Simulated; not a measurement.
Values are calculated unless marked as measured or tabulated.
All-electron atom: neutral roentgenium in [Rn] 5f14 6d10 7s1 (a chosen configuration; the ground configuration is not known).

Code: a radial shooting solver on a logarithmic mesh with Libxc functionals. Model: scalar-relativistic Kohn-Sham, BLYP, spin-polarised, spherical densities, point nucleus; open shells are filled with parallel spins first (spin-orbit coupling, left out, can overturn this in heavy ions).

Energy parts (eV):
part                       energy
total                 -1249705.03
kinetic                1671222.92
electron-nucleus      -3348291.36
Hartree                 445721.89
exchange-correlation    -18358.49

Orbitals (lengths in bohr, moments of r in powers of bohr; <r^-3> diverges for s and p1/2):
| orbital | occ. | eigenvalue (eV) | <r^-3> | <r> | <r^2> |
|---|---|---|---|---|---|
| 1s up | 1 | -188964.8 | - | 0.009892 | 0.0001430 |
| 1s down | 1 | -188964.8 | - | 0.009892 | 0.0001430 |
| 2s up | 1 | -38304.57 | - | 0.04162 | 0.002086 |
| 2s down | 1 | -38304.56 | - | 0.04162 | 0.002086 |
| 2p up | 3 | -28727.36 | 111500 | 0.04205 | 0.002181 |
| 2p down | 3 | -28727.36 | 111500 | 0.04205 | 0.002181 |
| 3s up | 1 | -10225.62 | - | 0.1088 | 0.01361 |
| 3s down | 1 | -10225.61 | - | 0.1088 | 0.01361 |
| 3p up | 3 | -7673.410 | 29250 | 0.1187 | 0.01640 |
| 3p down | 3 | -7673.402 | 29250 | 0.1187 | 0.01640 |
| 3d up | 5 | -6141.570 | 2591 | 0.1095 | 0.01400 |
| 3d down | 5 | -6141.563 | 2591 | 0.1095 | 0.01400 |
| 4s up | 1 | -2898.255 | - | 0.2322 | 0.06091 |
| 4s down | 1 | -2898.245 | - | 0.2322 | 0.06091 |
| 4p up | 3 | -2074.772 | 8454 | 0.2612 | 0.07747 |
| 4p down | 3 | -2074.760 | 8454 | 0.2612 | 0.07747 |
| 4d up | 5 | -1491.867 | 705.3 | 0.2698 | 0.08359 |
| 4d down | 5 | -1491.854 | 705.3 | 0.2698 | 0.08359 |
| 4f up | 7 | -946.3953 | 165.4 | 0.2564 | 0.07580 |
| 4f down | 7 | -946.3830 | 165.4 | 0.2564 | 0.07580 |
| 5s up | 1 | -739.3741 | - | 0.4594 | 0.2360 |
| 5s down | 1 | -739.3591 | - | 0.4594 | 0.2360 |
| 5p up | 3 | -466.9496 | 2395 | 0.5332 | 0.3189 |
| 5p down | 3 | -466.9316 | 2396 | 0.5332 | 0.3189 |
| 5d up | 5 | -255.9211 | 175.6 | 0.6028 | 0.4115 |
| 5d down | 5 | -255.8951 | 175.6 | 0.6028 | 0.4115 |
| 5f up | 7 | -62.8127 | 29.25 | 0.7304 | 0.6221 |
| 5f down | 7 | -62.7800 | 29.26 | 0.7303 | 0.6218 |
| 6s up | 1 | -127.3501 | - | 0.9461 | 0.9974 |
| 6s down | 1 | -127.3157 | - | 0.9460 | 0.9971 |
| 6p up | 3 | -55.9687 | 458.7 | 1.199 | 1.614 |
| 6p down | 3 | -55.8878 | 459.9 | 1.198 | 1.609 |
| 6d up | 5 | -6.3649 | 16.54 | 1.872 | 4.168 |
| 6d down | 5 | -6.0286 | 16.82 | 1.864 | 4.141 |
| 7s up | 1 | -8.6515 | - | 2.560 | 7.469 |
| 7s down | 0 | -8.1471 | - | 2.577 | 7.592 |

The highest occupied level is 6d down at -6.029 eV. The configuration is held as typed, so some empty levels lie below it. The density falls to 0.001 e/bohr^3 at r = 4.37 bohr. Spin moment in Bohr magnetons: 1.

The calculation behind this took 0.49 s (wall time) on one thread (processor not recorded).
